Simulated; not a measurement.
One start relaxed at several levels (unnamed code in def2-TZVP; the program runs unrestricted): VO, multiplicity 4.

```xyz
2

V     -0.0067     0.0155    -0.9970
O      0.0067    -0.0155     0.9970
```
Charge 0, spin multiplicity 4.

Bonds are judged by distance (1.2 times the sum of covalent radii, 1.32 for bridging hydrogen, 1.5 where pieces are held stiffly; atoms across a flat four-ring of two O, N, S or halogen bridges, and doubly bridged s-block atoms, are not joined).

The multiplicity alone is fixed; the levels may sit in different spatial states. CCSD(T) was run as well and is left out as doubtful (T1 = 0.070).

```tsv
level	first stationary point	lowering from it (kcal/mol)	final structure	point group	O–V bonds (Å)	lowest mode (cm⁻¹)	rough cost (core-s, shared machine)
PBE	minimum	0.0	same bonds	C∞v	1.584	1029	40
r2SCAN	minimum	0.0	same bonds	C∞v	1.581	1036	100
B3LYP (VWN5)	minimum	0.0	same bonds	C∞v	1.580	1048	50
PBE0	minimum	0.0	same bonds	C∞v	1.568	1070	50
```

No other multiplicity that converged ends lower.
PBE: At the end point <S²> = 3.79.
r2SCAN: At the end point <S²> = 3.82.
B3LYP (VWN5): At the end point <S²> = 3.80.
PBE0: At the end point <S²> = 3.81.
